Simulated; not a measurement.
Ta+, configuration [Kr] 4d10 4f14 5s2 5p5.5 5d3 6s1 6d0.5 (fractional occupations, a model configuration). Method: Dirac Kohn-Sham, LDA (Slater exchange, VWN5 correlation), spin-unpolarised, spherical densities, finite nucleus; open shells fill j = l - 1/2 first; Fermi nuclear charge, rms radius 5.3507 fm; computed with a radial shooting solver on a logarithmic mesh with Libxc functionals.

Spin-orbit splittings of the eigenvalues, e(l+1/2) - e(l-1/2), with zeta = 2 splitting/(2l+1) and mean radii in bohr:

| shell | occ. | splitting (eV) | zeta (eV) | <r> j=l-1/2 | <r> j=l+1/2 |
|---|---|---|---|---|---|
| 2p | 6 | 1269 | 845.8 | 0.06489 | 0.07273 |
| 3p | 6 | 273.1 | 182.0 | 0.1944 | 0.2090 |
| 3d | 10 | 59.53 | 23.81 | 0.1830 | 0.1875 |
| 4p | 6 | 63.10 | 42.07 | 0.4646 | 0.4979 |
| 4d | 10 | 11.59 | 4.638 | 0.5167 | 0.5282 |
| 4f | 14 | 1.990 | 0.5686 | 0.6321 | 0.6427 |
| 5p | 5.5 | 8.965 | 5.977 | 1.213 | 1.317 |
| 5d | 3 | 0.7210 | 0.2884 | 1.952 | 2.016 |
| 6p | 0 | 0.8694 | 0.5796 | 3.619 | 3.915 |
| 6d | 0.5 | 0.05859 | 0.02343 | 6.855 | 6.974 |

Run time: the calculation behind this took 0.2 s of wall time on one thread (processor not recorded).
